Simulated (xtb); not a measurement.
xtb input (GFN1-xTB):

```bash
xtb mol.xyz --gfn 1 --opt tight --chrg 0 --uhf 2
```
mol.xyz:
```
2

Bi    -0.00000000    -0.00000000    -1.09176399
I      0.00000000     0.00000000     1.70974360
```

End of the output:

```
         :::::::::::::::::::::::::::::::::::::::::::::::::::::
         ::                     SUMMARY                     ::
         :::::::::::::::::::::::::::::::::::::::::::::::::::::
         :: total energy              -6.120518016890 Eh    ::
         :: gradient norm              0.000102418390 Eh/a0 ::
         :: HOMO-LUMO gap              2.998144034084 eV    ::
         ::.................................................::
         :: SCC energy                -6.124094917508 Eh    ::
         :: -> electrostatic           0.010191895378 Eh    ::
         :: repulsion energy           0.004111378135 Eh    ::
         :: dispersion energy         -0.000534477517 Eh    ::
         :: halogen bond corr.         0.000000000000 Eh    ::
         :: add. restraining           0.000000000000 Eh    ::
         :: total charge              -0.000000000000 e     ::
         :::::::::::::::::::::::::::::::::::::::::::::::::::::

           -------------------------------------------------
          |                Property Printout                |
           -------------------------------------------------

    * Orbital Energies and Occupations

         #    Occupation            Energy/Eh            Energy/eV
      -------------------------------------------------------------
         1        2.0000           -0.8053117             -21.9136
         2        2.0000           -0.7230574             -19.6754
         3        2.0000           -0.3791374             -10.3169
         4        2.0000           -0.3568933              -9.7116
         5        2.0000           -0.3568933              -9.7116
         6        1.0000           -0.2616247              -7.1192
         7        1.0000           -0.2616247              -7.1192 (HOMO)
         8                         -0.1514449              -4.1210 (LUMO)
         9                         -0.0063387              -0.1725
        10                         -0.0063387              -0.1725
        11                          0.0149534               0.4069
        12                          0.0149534               0.4069
        13                          0.1603904               4.3644
      -------------------------------------------------------------
                  HL-Gap            0.1101798 Eh            2.9981 eV
             Fermi-level           -0.2578969 Eh           -7.0177 eV

  Mulliken/CM5 charges         n(s)   n(p)   n(d)
     1Bi    0.21432  0.20925   2.010  2.776  0.000
     2I    -0.21432 -0.20925   2.000  5.207  0.008

Wiberg/Mayer (AO) data.
largest (>0.10) Wiberg bond orders for each atom

 ---------------------------------------------------------------------------
     #   Z sym  total        # sym  WBO       # sym  WBO       # sym  WBO
 ---------------------------------------------------------------------------
     1  83 Bi   1.190 --     2 I    1.190
     2  53 I    1.190 --     1 Bi   1.190
 ---------------------------------------------------------------------------

Topologies differ in total number of bonds
Writing topology from bond orders to xtbtopo.mol

 dipole moment from electron density (au)
     X       Y       Z
  -0.0000  -0.0000  -1.4548  total (Debye):    3.698

           -------------------------------------------------
          |                Geometry Summary                 |
           -------------------------------------------------

      molecular mass/u    :      335.8848710
   center of mass at/Å    :        0.0000000       0.0000000      -0.0345796
  moments of inertia/u·Å² :        0.0000000E+00   0.6243531E+03   0.6243531E+03
rotational constants/cm⁻¹ :             Infinity   0.2700016E-01   0.2700016E-01

 * 1 selected distances

     #   Z          #   Z                                           value/Å
     0   0          0   0                                         0.0000000 (max)

 * 0 distinct bonds (by element types)

   Z      Z             #   av. dist./Å        max./Å        min./Å
Note: The following floating-point exceptions are signalling: IEEE_DIVIDE_BY_ZERO IEEE_UNDERFLOW_FLAG IEEE_DENORMAL
normal termination of xtb

optimized geometry written to: xtbopt.xyz

           -------------------------------------------------
          | TOTAL ENERGY               -6.120518016890 Eh   |
          | GRADIENT NORM               0.000102418390 Eh/α |
          | HOMO-LUMO GAP               2.998144034084 eV   |
           -------------------------------------------------

------------------------------------------------------------------------
------------------------------------------------------------------------
 total:
 SCF:
 ANC optimizer:
```
